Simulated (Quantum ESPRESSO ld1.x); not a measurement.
The numbers below are computed, except where a source is named.
Problem. The mean radii <r> (bohr) of the occupied orbitals of an atom or ion are listed with their occupations. Code: ld1.x of Quantum ESPRESSO 7.5. Model: Dirac Kohn-Sham, relativistic LDA (MacDonald-Vosko exchange, VWN5 correlation), spin-unpolarised, spherical densities, point nucleus.

| orbital | occ. | <r> |
|---|---|---|
| 1s1/2 | 2 | 0.01183 |
| 2s1/2 | 2 | 0.04832 |
| 2p1/2 | 2 | 0.03858 |
| 2p3/2 | 4 | 0.04973 |
| 3s1/2 | 2 | 0.1198 |
| 3p1/2 | 2 | 0.1110 |

Name the element and its charge. Open shells, if any, fill j = l - 1/2 first.

Solution. Z = 101, mendelevium, charge +87: Md87+ in [Ne] 3s2 3p2. The 1s radius gives Z: for a bare nucleus <r> = (2 gamma + 1)/(2Z) with gamma = sqrt(1 - (Z/c)^2), 0.01164 bohr for Z = 101, and screening makes it slightly larger (0.01183 here). The occupations add up to 14, and the charge is Z minus that.

Cost: the calculation behind this took 0.64 s of wall time on one thread of Intel Xeon at 2.6 GHz. The host was shared with other jobs.
